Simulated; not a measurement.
`S[PH][GaH2]` + PH₃ → `[PH2][GaH2]` + `PS` at 298.15 K and 1 bar (cleavage of the Ga–P bond).

Program: an electronic-structure code. Geometries: PBE0-D4/def2-TZVP. ΔE: electronic, gas phase. CBS: MP2 limit from def2 TZ/QZ plus the TZ coupled-cluster correction, frozen cores. This one scheme is used for every species. For Ga outer-core shells are correlated without core-valence functions, which leaves a few kJ/mol of doubt a bond. Scalar relativity is left out up to krypton. One conformer a species, not always the lowest. Close contacts that the SMILES don't draw, and that count in the energies: Ga···S 2.53 Å in `S[PH][GaH2]`.

| species | CCSD(T)/CBS energy (Eh) | H − E (kJ/mol) | S (J/(mol·K)) |
| --- | --- | --- | --- |
| `S[PH][GaH2]` | -2665.06354 | 105.5 | 320.2 |
| PH₃ | -342.72256 | 73.1 | 210.2 |
| `[PH2][GaH2]` | -2267.26620 | 94.5 | 289.3 |
| `PS` | -740.51379 | 83.7 | 266.5 |

H − E and S are ideal-gas, rigid-rotor, harmonic terms from PBE0-D4/def2-TZVP, for one conformer and one mirror image of each species. 1 Eh = 2625.50 kJ/mol, R = 8.31446 J/(mol·K).

Problem. By hand: ΔE, ΔH, ΔS and ΔG.

Solution. ΔE = (-2267.26620) + (-740.51379) − (-2665.06354) − (-342.72256) = 0.00611 Eh = 16.0 kJ/mol. Δ(H − E) = 94.5 + 83.7 − 105.5 − 73.1 = -0.4, so ΔH = 15.6 kJ/mol. ΔS = 289.3 + 266.5 − 320.2 − 210.2 = 25.4 J/(mol·K). ΔG = 15.6 − 298.15 × (25.4)/1000 = 8.0 kJ/mol.

Problem. By hand: the equilibrium constant, and the temperature at which ΔG would vanish if ΔH and ΔS stayed fixed.

Solution. log₁₀ K = −ΔG/(RT ln 10) = -1.4. ΔG = 0 at ΔH/ΔS = 614 K.

TΔS isn't small against ΔH here. A doubt of 5 kJ/mol in ΔE shifts log₁₀ K by 0.9 here. Other conformers and mirror images would add mixing entropy, several J/(mol·K) or more a flexible species. These are equilibria of isolated gas molecules and say nothing of rates. Largest T1 diagnostic: 0.014 (customary marks: 0.02 for closed shells, 0.045 for open ones).

Wall-clock times of runs on species here (4 to 7 atoms): PBE0-D4/def2-TZVP relaxation (4 runs), 2.5 to 29 s each; PBE0-D4/def2-TZVP vibrational analysis (4 runs), 8.5 to 67 s each. They ran on 2 threads of various AMD EPYC and Arm Neoverse processors (where recorded). Some hosts were shared with other jobs. The program was a development build.
